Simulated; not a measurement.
Reactions of CH7AlOSn (`[CH3][AlH][SnH2][OH]`).

Program: an electronic-structure code. Geometries: PBE0-D4/def2-TZVP. ΔE: electronic, gas phase. CBS: MP2 limit from def2 TZ/QZ plus the TZ coupled-cluster correction, frozen cores. This one scheme is used for every species. DFT in def2-TZVPP. def2 core potentials past Kr. For In, Sn, Te outer-core shells are correlated without core-valence functions, which leaves a few kJ/mol of doubt a bond. One conformer a species, not always the lowest.

| reaction | PBE-D4 (eV) | r2SCAN-D4 (eV) |
| --- | --- | --- |
| `[CH3][AlH][SnH2][OH]` + `CF` → `[CH3][AlH][CH2]F` + `[OH][SnH3]` | 0.77 | 0.73 |
| `[CH3][AlH][SnH2][OH]` + H₂Te → `[CH3][AlH][TeH]` + `[OH][SnH3]` | -0.77 | -0.85 |
| `[CH3][AlH][SnH2][OH]` + `BN` → `[CH3][AlH][BH]N` + `[OH][SnH3]` | 0.87 | 0.89 |
| `[CH3][AlH][SnH2][OH]` + CH₃OH → `C[O][SnH2][OH]` + `[CH3][AlH2]` | 0.39 | 0.28 |
| `[CH3][AlH][SnH2][OH]` + `C[CH2][Al]([OH])[SH]` → `C[CH2][Al]([SH])[O]C` + `[OH][SnH2][AlH2]` | 1.10 | 1.14 |
| `[CH3][AlH][SnH2][OH]` + `[NH2][InH][OH]` → `C[NH][InH][OH]` + `[OH][SnH2][AlH2]` | 0.97 | 1.02 |
| `[CH3][AlH][SnH2][OH]` + `C[SiH2]O` → `[CH3][AlH][O][SiH2]C` + `[OH][SnH3]` | -1.06 | -1.26 |
| `[CH3][AlH][SnH2][OH]` + `N=CO` → `[CH3][AlH][C](=N)O` + `[OH][SnH3]` | 0.56 | 0.51 |

(1) Give the CCSD(T)/CBS values in the same order. (Estimate.)

Largest T1 diagnostic: 0.016, for `[NH2][InH][OH]`.

Answers

(1) Computed: 0.78, -0.84, 0.91, 0.26, 1.16, 0.99, -1.22, 0.52 eV.

Wall times of runs on species here (3 to 15 atoms): PBE-D4/def2-TZVPP single point (20 runs), 0.3 to 5.5 s each on 2 to 4 threads, plus one NVIDIA H100 GPU for 2 of the runs; PBE0-D4/def2-TZVP vibrational analysis (14 runs), 1.5 s to 4.4 min each on 2 to 4 threads, plus one NVIDIA H100 GPU for one of the runs. They ran on various AMD EPYC, Arm Neoverse and Intel Xeon processors (where recorded). Some hosts and some GPUs were shared with other jobs. The program was a development build.
